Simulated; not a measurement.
Reactions of CH₈FNSi₂, SMILES `N[SiH](F)C[SiH3]`.

Calculated with an electronic-structure code (gas phase, PBE0-D4/def2-TZVP geometries, no zero-point term in ΔE). CCSD(T)/CBS adds triple-zeta CCSD(T) − MP2 to the extrapolated MP2 energy (def2 sets, frozen cores). This one scheme is used for every species. Double bonds are as drawn, so ΔE can hold a change between cis and trans. Functionals use def2-TZVPP. B3LYP here is the variant with VWN-RPA as its local correlation; programs differ in this. For Ge outer-core shells are correlated without core-valence functions, which leaves a few kJ/mol of doubt a bond. Scalar relativity is left out up to krypton. One conformer a species, not always the lowest.

```
                                                                                               reaction  B3LYP-D4 (kcal/mol)  ωB97M-V (kcal/mol)
                                      `N[SiH](F)C[SiH3]` + `N[SiH2]S` → `N[SiH2]S[SiH](N)F` + `C[SiH3]`                -16.4               -15.7
                       `N[SiH](F)C[SiH3]` + `[NH2][GeH2][NH2]` → `[NH2][GeH2][NH][SiH](N)F` + `C[SiH3]`                -19.7               -18.7
                               `N[SiH](F)C[SiH3]` + `N[SiH](N)O` → `N[Si@H](O)N[Si@@H](N)F` + `C[SiH3]`                -18.9               -17.8
                                                        `N[SiH](F)C[SiH3]` + NH₃ → `NC[SiH](N)F` + SiH₄                 21.8                22.9
`N[SiH](F)C[SiH3]` + `[NH2][GeH2][O][GeH2][NH2]` → `[NH2][GeH2][O][SiH](N)F` + `[NH2][GeH2][CH2][SiH3]`                -15.1               -15.0
                                                  `N[SiH](F)C[SiH3]` + `BC` → `B[SiH](N)F` + `CC[SiH3]`                 23.6                25.6
                        `N[SiH](F)C[SiH3]` + `N/C(F)=C/[SiH3]` → `F[SiH]([SiH3])C[SiH3]` + `N/C=C(\N)F`                 36.4                39.2
                             `N[SiH](F)C[SiH3]` + `N[SiH](S)Cl` → `N[Si@H](F)S[Si@@H](N)Cl` + `C[SiH3]`                -14.1               -13.1
```

Give the CCSD(T)/CBS values in the same order. (An estimate is asked.)

The calculation gave: -15.5, -19.0, -17.9, 23.7, -15.8, 23.9, 38.0, -13.1 kcal/mol.

Largest T1 diagnostic: 0.012, for `N/C(F)=C/[SiH3]`.

Wall-clock times of runs on species here (4 to 15 atoms): PBE0-D4/def2-TZVPP single point (22 runs), 0.45 to 12 s each on 2 to 4 threads, plus one NVIDIA H100 GPU for 7 of the runs; B97M-V/def2-TZVPP single point (11 runs), 1.2 to 12 s each on 2 to 4 threads; CCSD(T)/def2-TZVPP single point (22 runs), 1 s to 5.2 min each on 2 to 4 threads, plus one NVIDIA H100 GPU for 7 of the runs; PBE0-D4/def2-TZVP vibrational analysis (11 runs), 7.5 s to 3.4 min each on 2 to 4 threads. They ran on various AMD EPYC, Arm Neoverse and Intel Xeon processors (where recorded). Some hosts and some GPUs were shared, and the program was a development build.
